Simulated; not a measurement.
**Molecular dynamics of ClH3O3Si**

input.yaml

```yaml
crystal:
  periodic: [false, false, false]
  atoms:
    - { symbol: Si, position_ang: [-0.044432, -0.051891, -0.114992] }
    - { symbol: Cl, position_ang: [-0.107157, -0.093809, 2.05223] }
    - { symbol: O, position_ang: [1.544703, 0.038984, -0.721196] }
    - { symbol: H, position_ang: [1.966809, -0.863707, -0.452147] }
    - { symbol: O, position_ang: [-0.705292, 1.378655, -0.761424] }
    - { symbol: H, position_ang: [-1.707637, 1.321304, -0.521738] }
    - { symbol: O, position_ang: [-0.88363, -1.473931, -0.585953] }
    - { symbol: H, position_ang: [-1.156164, -1.904105, 0.31202] }
basis:
  gaussian: { orbitals: STO-3G }
hamiltonian:
  xc: pbe
md:
  timestep: 0.25
  n_steps: 166
  ensemble: nvt_langevin
  temperature: 500.0
  initial_velocities: maxwell_boltzmann
  seed: 19713
  friction: 0.001
```

Launched with:

```bash
$ dft run input.yaml --threads 1 --pin off --max-ram 2048MiB --backend cpu --events-out ev --progress --plain --runs-dir out
```

It starts from a relaxed structure.

Output, in part (one step line in 2, the closing report, with atoms numbered from 0):

```
md step     0: t =     0.00 fs  T =   437.5 K  F+E_penalty+E_count = -26262.97330609 eV  E_kin = 0.452410 eV  (24 SCF iters)
md step     2: t =     0.50 fs  T =   427.3 K  F+E_penalty+E_count = -26262.96205487 eV  E_kin = 0.441855 eV  (27 SCF iters)
md step     4: t =     1.00 fs  T =   411.6 K  F+E_penalty+E_count = -26262.93263363 eV  E_kin = 0.425675 eV  (22 SCF iters)
md step     6: t =     1.50 fs  T =   380.6 K  F+E_penalty+E_count = -26262.89680265 eV  E_kin = 0.393621 eV  (22 SCF iters)
md step     8: t =     2.00 fs  T =   357.5 K  F+E_penalty+E_count = -26262.86968905 eV  E_kin = 0.369670 eV  (22 SCF iters)
md step    10: t =     2.50 fs  T =   353.2 K  F+E_penalty+E_count = -26262.86252616 eV  E_kin = 0.365238 eV  (22 SCF iters)
md step    12: t =     3.00 fs  T =   368.5 K  F+E_penalty+E_count = -26262.87607323 eV  E_kin = 0.381103 eV  (20 SCF iters)
md step    14: t =     3.50 fs  T =   389.4 K  F+E_penalty+E_count = -26262.89969673 eV  E_kin = 0.402704 eV  (21 SCF iters)
md step    16: t =     4.00 fs  T =   400.5 K  F+E_penalty+E_count = -26262.91956495 eV  E_kin = 0.414114 eV  (21 SCF iters)
md step    18: t =     4.50 fs  T =   402.4 K  F+E_penalty+E_count = -26262.92491726 eV  E_kin = 0.416145 eV  (29 SCF iters)
md step    20: t =     5.00 fs  T =   386.4 K  F+E_penalty+E_count = -26262.91152414 eV  E_kin = 0.399590 eV  (22 SCF iters)
md step    22: t =     5.50 fs  T =   353.6 K  F+E_penalty+E_count = -26262.88285440 eV  E_kin = 0.365687 eV  (21 SCF iters)
md step    24: t =     6.00 fs  T =   327.1 K  F+E_penalty+E_count = -26262.84804729 eV  E_kin = 0.338291 eV  (22 SCF iters)
md step    26: t =     6.50 fs  T =   292.9 K  F+E_penalty+E_count = -26262.81833088 eV  E_kin = 0.302844 eV  (22 SCF iters)
md step    28: t =     7.00 fs  T =   281.0 K  F+E_penalty+E_count = -26262.80525008 eV  E_kin = 0.290577 eV  (20 SCF iters)
md step    30: t =     7.50 fs  T =   290.0 K  F+E_penalty+E_count = -26262.81125714 eV  E_kin = 0.299932 eV  (22 SCF iters)
md step    32: t =     8.00 fs  T =   305.7 K  F+E_penalty+E_count = -26262.83278744 eV  E_kin = 0.316067 eV  (21 SCF iters)
md step    34: t =     8.50 fs  T =   336.1 K  F+E_penalty+E_count = -26262.86009612 eV  E_kin = 0.347548 eV  (21 SCF iters)
md step    36: t =     9.00 fs  T =   348.0 K  F+E_penalty+E_count = -26262.87991653 eV  E_kin = 0.359889 eV  (22 SCF iters)
md step    38: t =     9.50 fs  T =   352.7 K  F+E_penalty+E_count = -26262.88256197 eV  E_kin = 0.364671 eV  (27 SCF iters)
md step    40: t =    10.00 fs  T =   340.4 K  F+E_penalty+E_count = -26262.86511978 eV  E_kin = 0.352021 eV  (27 SCF iters)
md step    42: t =    10.50 fs  T =   314.9 K  F+E_penalty+E_count = -26262.83320216 eV  E_kin = 0.325624 eV  (20 SCF iters)
md step    44: t =    11.00 fs  T =   280.6 K  F+E_penalty+E_count = -26262.80108840 eV  E_kin = 0.290120 eV  (26 SCF iters)
md step    46: t =    11.50 fs  T =   260.2 K  F+E_penalty+E_count = -26262.78433232 eV  E_kin = 0.269017 eV  (22 SCF iters)
md step    48: t =    12.00 fs  T =   265.2 K  F+E_penalty+E_count = -26262.79019780 eV  E_kin = 0.274273 eV  (22 SCF iters)
md step    50: t =    12.50 fs  T =   287.2 K  F+E_penalty+E_count = -26262.81567609 eV  E_kin = 0.296987 eV  (21 SCF iters)
md step    52: t =    13.00 fs  T =   329.2 K  F+E_penalty+E_count = -26262.84765277 eV  E_kin = 0.340470 eV  (22 SCF iters)
md step    54: t =    13.50 fs  T =   354.9 K  F+E_penalty+E_count = -26262.87089116 eV  E_kin = 0.366950 eV  (28 SCF iters)
md step    56: t =    14.00 fs  T =   364.9 K  F+E_penalty+E_count = -26262.87486547 eV  E_kin = 0.377306 eV  (27 SCF iters)
md step    58: t =    14.50 fs  T =   348.9 K  F+E_penalty+E_count = -26262.85735987 eV  E_kin = 0.360770 eV  (22 SCF iters)
md step    60: t =    15.00 fs  T =   310.3 K  F+E_penalty+E_count = -26262.82388455 eV  E_kin = 0.320911 eV  (22 SCF iters)
md step    62: t =    15.50 fs  T =   271.4 K  F+E_penalty+E_count = -26262.78704473 eV  E_kin = 0.280614 eV  (22 SCF iters)
md step    64: t =    16.00 fs  T =   246.8 K  F+E_penalty+E_count = -26262.76056365 eV  E_kin = 0.255190 eV  (22 SCF iters)
md step    66: t =    16.50 fs  T =   238.9 K  F+E_penalty+E_count = -26262.75393177 eV  E_kin = 0.247039 eV  (22 SCF iters)
md step    68: t =    17.00 fs  T =   247.6 K  F+E_penalty+E_count = -26262.76753653 eV  E_kin = 0.256077 eV  (22 SCF iters)
md step    70: t =    17.50 fs  T =   265.7 K  F+E_penalty+E_count = -26262.79264740 eV  E_kin = 0.274805 eV  (22 SCF iters)
md step    72: t =    18.00 fs  T =   286.3 K  F+E_penalty+E_count = -26262.81674406 eV  E_kin = 0.296037 eV  (21 SCF iters)
md step    74: t =    18.50 fs  T =   299.3 K  F+E_penalty+E_count = -26262.82660574 eV  E_kin = 0.309518 eV  (28 SCF iters)
md step    76: t =    19.00 fs  T =   287.4 K  F+E_penalty+E_count = -26262.81480837 eV  E_kin = 0.297163 eV  (28 SCF iters)
md step    78: t =    19.50 fs  T =   254.5 K  F+E_penalty+E_count = -26262.78360806 eV  E_kin = 0.263134 eV  (21 SCF iters)
md step    80: t =    20.00 fs  T =   219.6 K  F+E_penalty+E_count = -26262.74407755 eV  E_kin = 0.227093 eV  (21 SCF iters)
md step    82: t =    20.50 fs  T =   186.0 K  F+E_penalty+E_count = -26262.71282658 eV  E_kin = 0.192389 eV  (20 SCF iters)
md step    84: t =    21.00 fs  T =   178.6 K  F+E_penalty+E_count = -26262.70256335 eV  E_kin = 0.184709 eV  (21 SCF iters)
md step    86: t =    21.50 fs  T =   190.7 K  F+E_penalty+E_count = -26262.71734689 eV  E_kin = 0.197193 eV  (21 SCF iters)
md step    88: t =    22.00 fs  T =   219.4 K  F+E_penalty+E_count = -26262.74588039 eV  E_kin = 0.226875 eV  (22 SCF iters)
md step    90: t =    22.50 fs  T =   245.8 K  F+E_penalty+E_count = -26262.77344351 eV  E_kin = 0.254153 eV  (22 SCF iters)
md step    92: t =    23.00 fs  T =   266.0 K  F+E_penalty+E_count = -26262.78732397 eV  E_kin = 0.275067 eV  (27 SCF iters)
md step    94: t =    23.50 fs  T =   259.5 K  F+E_penalty+E_count = -26262.78101821 eV  E_kin = 0.268301 eV  (27 SCF iters)
md step    96: t =    24.00 fs  T =   236.8 K  F+E_penalty+E_count = -26262.75782494 eV  E_kin = 0.244844 eV  (22 SCF iters)
md step    98: t =    24.50 fs  T =   209.0 K  F+E_penalty+E_count = -26262.72723523 eV  E_kin = 0.216093 eV  (22 SCF iters)
md step   100: t =    25.00 fs  T =   181.9 K  F+E_penalty+E_count = -26262.70216493 eV  E_kin = 0.188081 eV  (21 SCF iters)
md step   102: t =    25.50 fs  T =   175.5 K  F+E_penalty+E_count = -26262.69328347 eV  E_kin = 0.181521 eV  (21 SCF iters)
md step   104: t =    26.00 fs  T =   189.5 K  F+E_penalty+E_count = -26262.70333691 eV  E_kin = 0.195921 eV  (22 SCF iters)
md step   106: t =    26.50 fs  T =   210.9 K  F+E_penalty+E_count = -26262.72838414 eV  E_kin = 0.218101 eV  (22 SCF iters)
md step   108: t =    27.00 fs  T =   239.8 K  F+E_penalty+E_count = -26262.75797710 eV  E_kin = 0.247963 eV  (22 SCF iters)
md step   110: t =    27.50 fs  T =   269.3 K  F+E_penalty+E_count = -26262.78093302 eV  E_kin = 0.278449 eV  (27 SCF iters)
md step   112: t =    28.00 fs  T =   280.7 K  F+E_penalty+E_count = -26262.78541868 eV  E_kin = 0.290303 eV  (28 SCF iters)
md step   114: t =    28.50 fs  T =   270.0 K  F+E_penalty+E_count = -26262.76779019 eV  E_kin = 0.279179 eV  (29 SCF iters)
md step   116: t =    29.00 fs  T =   237.3 K  F+E_penalty+E_count = -26262.73438541 eV  E_kin = 0.245360 eV  (20 SCF iters)
md step   118: t =    29.50 fs  T =   202.5 K  F+E_penalty+E_count = -26262.70023507 eV  E_kin = 0.209392 eV  (21 SCF iters)
md step   120: t =    30.00 fs  T =   184.4 K  F+E_penalty+E_count = -26262.67974638 eV  E_kin = 0.190645 eV  (22 SCF iters)
md step   122: t =    30.50 fs  T =   185.9 K  F+E_penalty+E_count = -26262.68098854 eV  E_kin = 0.192230 eV  (22 SCF iters)
md step   124: t =    31.00 fs  T =   209.2 K  F+E_penalty+E_count = -26262.70122866 eV  E_kin = 0.216372 eV  (22 SCF iters)
md step   126: t =    31.50 fs  T =   229.8 K  F+E_penalty+E_count = -26262.72734713 eV  E_kin = 0.237661 eV  (20 SCF iters)
md step   128: t =    32.00 fs  T =   245.3 K  F+E_penalty+E_count = -26262.74551340 eV  E_kin = 0.253622 eV  (28 SCF iters)
md step   130: t =    32.50 fs  T =   245.4 K  F+E_penalty+E_count = -26262.74608179 eV  E_kin = 0.253719 eV  (28 SCF iters)
md step   132: t =    33.00 fs  T =   229.1 K  F+E_penalty+E_count = -26262.72818273 eV  E_kin = 0.236865 eV  (27 SCF iters)
md step   134: t =    33.50 fs  T =   201.2 K  F+E_penalty+E_count = -26262.69876656 eV  E_kin = 0.208062 eV  (20 SCF iters)
md step   136: t =    34.00 fs  T =   173.6 K  F+E_penalty+E_count = -26262.66909143 eV  E_kin = 0.179545 eV  (20 SCF iters)
md step   138: t =    34.50 fs  T =   156.4 K  F+E_penalty+E_count = -26262.65138859 eV  E_kin = 0.161700 eV  (20 SCF iters)
md step   140: t =    35.00 fs  T =   159.3 K  F+E_penalty+E_count = -26262.65254893 eV  E_kin = 0.164681 eV  (23 SCF iters)
md step   142: t =    35.50 fs  T =   183.5 K  F+E_penalty+E_count = -26262.67220299 eV  E_kin = 0.189725 eV  (23 SCF iters)
md step   144: t =    36.00 fs  T =   216.6 K  F+E_penalty+E_count = -26262.70274054 eV  E_kin = 0.223993 eV  (22 SCF iters)
md step   146: t =    36.50 fs  T =   244.3 K  F+E_penalty+E_count = -26262.73156705 eV  E_kin = 0.252586 eV  (28 SCF iters)
md step   148: t =    37.00 fs  T =   259.5 K  F+E_penalty+E_count = -26262.74564754 eV  E_kin = 0.268322 eV  (27 SCF iters)
md step   150: t =    37.50 fs  T =   251.8 K  F+E_penalty+E_count = -26262.73968141 eV  E_kin = 0.260386 eV  (27 SCF iters)
md step   152: t =    38.00 fs  T =   237.2 K  F+E_penalty+E_count = -26262.71759326 eV  E_kin = 0.245258 eV  (27 SCF iters)
md step   154: t =    38.50 fs  T =   215.2 K  F+E_penalty+E_count = -26262.69115974 eV  E_kin = 0.222539 eV  (22 SCF iters)
md step   156: t =    39.00 fs  T =   200.2 K  F+E_penalty+E_count = -26262.67327818 eV  E_kin = 0.207035 eV  (21 SCF iters)
md step   158: t =    39.50 fs  T =   199.7 K  F+E_penalty+E_count = -26262.67505201 eV  E_kin = 0.206555 eV  (22 SCF iters)
md step   160: t =    40.00 fs  T =   221.7 K  F+E_penalty+E_count = -26262.69833956 eV  E_kin = 0.229205 eV  (21 SCF iters)
md step   162: t =    40.50 fs  T =   256.8 K  F+E_penalty+E_count = -26262.73484596 eV  E_kin = 0.265570 eV  (22 SCF iters)
md step   164: t =    41.00 fs  T =   287.3 K  F+E_penalty+E_count = -26262.76953592 eV  E_kin = 0.297101 eV  (26 SCF iters)
md step   166: t =    41.50 fs  T =   297.7 K  F+E_penalty+E_count = -26262.78807846 eV  E_kin = 0.307890 eV  (26 SCF iters)
Total energy: -26262.78809903 eV, -965.1396610822 hartree
Atom 0 at    -0.123230     0.027118    -0.150289 Å, force    -0.274789    -0.485104     0.435405 eV/Å
Atom 1 at     0.077000    -0.143069     2.042221 Å, force    -0.151143     0.460444    -0.038044 eV/Å
Atom 2 at     1.472638     0.109563    -0.686353 Å, force     0.513438     0.005528    -0.425510 eV/Å
Atom 3 at     1.952065    -0.667976    -0.206115 Å, force    -0.065589     0.097908     0.036423 eV/Å
Atom 4 at    -0.773941     1.293953    -1.085664 Å, force    -0.136469     0.198999     0.157814 eV/Å
Atom 5 at    -1.806141     1.276239    -0.988240 Å, force     0.315620    -0.256367     0.174949 eV/Å
Atom 6 at    -0.983546    -1.447657    -0.337318 Å, force    -0.217902     0.009113     0.116255 eV/Å
Atom 7 at    -1.047896    -1.744710     0.660640 Å, force     0.016836    -0.030519    -0.457291 eV/Å
Dipole moment:    -0.244296    -0.133363    -0.277976 e Å
```

The run went to its last step. The mean temperature of the second half is 56 % below the set value. A run of 0.042 ps of so small a system gives no equilibrium averages. Limits of this set-up: minimal basis.

The same pairs are bonded in the first frame and the last. Pairs count as bonded within 1.25 times the sum of covalent radii (0.12 Å more for H–H).

Last frame:

```xyz
8
Properties=species:S:1:pos:R:3
Si -0.123 0.027 -0.150
Cl 0.077 -0.143 2.042
O 1.473 0.110 -0.686
H 1.952 -0.668 -0.206
O -0.774 1.294 -1.086
H -1.806 1.276 -0.988
O -0.984 -1.448 -0.337
H -1.048 -1.745 0.661
```

The run took 4.7 min on 1 thread of Arm Neoverse V1, with other jobs on the host, peak memory 0.09 GiB.
